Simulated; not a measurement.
Input (RPA@PBE/def2-TZVPP):

Input:
```yaml
crystal:
  periodic: [false, false, false]
  atoms:
    - {symbol: Sc, position_ang: [0.37429855, -0.23741291, 0.33589731]}
    - {symbol: Cl, position_ang: [1.28332585, 0.51471529, -1.63496339]}
    - {symbol: Cl, position_ang: [-1.74569464, -0.22144053, 1.22003142]}
basis:
  gaussian:
    orbitals: def2-TZVPP
hamiltonian:
  xc: pbe
magnetization: {spin_polarized: true, initial_magnetization: 1}
correlation: {method: rpa, electrons: outside_noble_gas}
```

End of the output:

```
integrals: 0.19 GiB planned
938 factors; integrals over basis functions are off by at most 9.0e-4 eV
mean field: 0.52 GiB planned
mean field evaluation 1: about -45730.0237 eV, gradient 2.5e1 eV
mean field evaluation 2: about -45730.0157 eV, gradient 2.5e1 eV
mean field evaluation 4: about -45732.5638 eV, gradient 1.3e1 eV
mean field evaluation 8: about -45733.3831 eV, gradient 5.8e-1 eV
mean field evaluation 16: about -45733.3787 eV, gradient 7.1e-4 eV
mean field evaluation 32: about -45733.0655 eV, gradient 8.6e-3 eV
mean field evaluation 64: about -45732.2207 eV, gradient 1.9e-5 eV
mean field evaluation 96: about -45732.3251 eV, gradient 9.6e-1 eV
mean field evaluation 128: about -45733.3788 eV, gradient 7.1e-2 eV
mean field evaluation 160: about -45733.2843 eV, gradient 3.9e-1 eV
mean field -45733.37873125 eV, -1680.6706691759 hartree, gradient 6.2e-6 eV, S^2 0.751720; 15 other end points of the search recorded, 0 dependent functions left out
19 core orbitals not correlated
reference -45685.10005715 eV, -1678.8964606274 hartree; 9, 8 occupied and 120, 121 virtual orbitals, 938 factors
Total energy: -45705.32047815 eV, -1679.6395473931 hartree
```

The spin state was set by rule; other spins were not relaxed.
